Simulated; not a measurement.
## Four-centre ligand exchange

Start structure (C2H8MgO, closed shell), relaxed at PBE0-D4/def2-TZVP:

```
12
angstrom
Mg -0.3856 -1.5153 -0.1805
H -1.1843 -2.5002 -1.3653
C 0.6248 -1.0816 1.6134
H -0.9814 0.3291 -2.0189
O -0.5443 0.3196 -1.1631
C -0.0934 1.6176 -0.7848
H 0.7730 -1.9694 2.2383
H 0.0842 -0.3566 2.2357
H 1.6231 -0.6586 1.4416
H -0.9340 2.3091 -0.6961
H 0.6315 2.0013 -1.5058
H 0.3864 1.5050 0.1855
```

The step: CH₄Mg ([CH3][MgH]) + CH₄O ([CH3][OH]) → C₂H₆MgO ([CH3][O][Mg][CH3]) + H₂; bonds formed: H2–H4; dative contacts that become bonds: Mg1–O5; bonds broken: Mg1–H2, H4–O5. Computed with an electronic-structure code (basis: def2-TZVPP and def2-QZVPP); correlated methods freeze the cores. The outer core shell of Li, Na, Mg and K is correlated. The def2 sets are not built for correlating such inner shells, so the correlated values are less sure here. Extrapolation: Hartree–Fock as exp(−7.88 √X), correlation as X^−2.97. Energies below are by CCSD(T) at an estimated basis limit (MP2 extrapolated from triple and quadruple zeta, plus CCSD(T) − MP2 in triple zeta).

**Question.** What are the electronic barrier and the energy of the step, from the start structure to the end structure? (To be estimated.)

**Answer.** Computed: Barrier 0.391 eV; step energy -0.388 eV (downhill); reverse barrier, their difference, 0.779 eV. Barrier and step energy count from the start structure, the reverse barrier from the end structure.

The saddle point: One imaginary mode of 1036i cm⁻¹.
| pair | start (Å) | saddle (Å) | end (Å) |
| --- | --- | --- | --- |
| Mg1–O5 | 2.09 | 1.93 | 1.77 |
| H2–H4 | 2.91 | 1.07 | 0.75 |
| Mg1–H2 | 1.74 | 1.91 | 2.53 |
| H4–O5 | 0.96 | 1.20 | 2.64 |

Zero-point energy (harmonic, PBE0-D4): ZPE is 2.526 eV at the start and 2.409 eV at the saddle, so the barrier goes from 0.391 to 0.274 eV.

No T1 diagnostic of these runs exceeds 0.012.

Labels in which every atom is bracketed show which atoms are joined, not bond orders.

For scale, one of the runs: CCSD(T)/def2-TZVPP, 237 basis functions, launched by `dft run in.yaml --threads 4 --pin off --events-out ev --progress --plain --max-ram 9574MiB`. The run took 2 min on 4 CPU threads of an Arm Neoverse V2 (shared host), with 4.9 GiB of host memory at its peak.
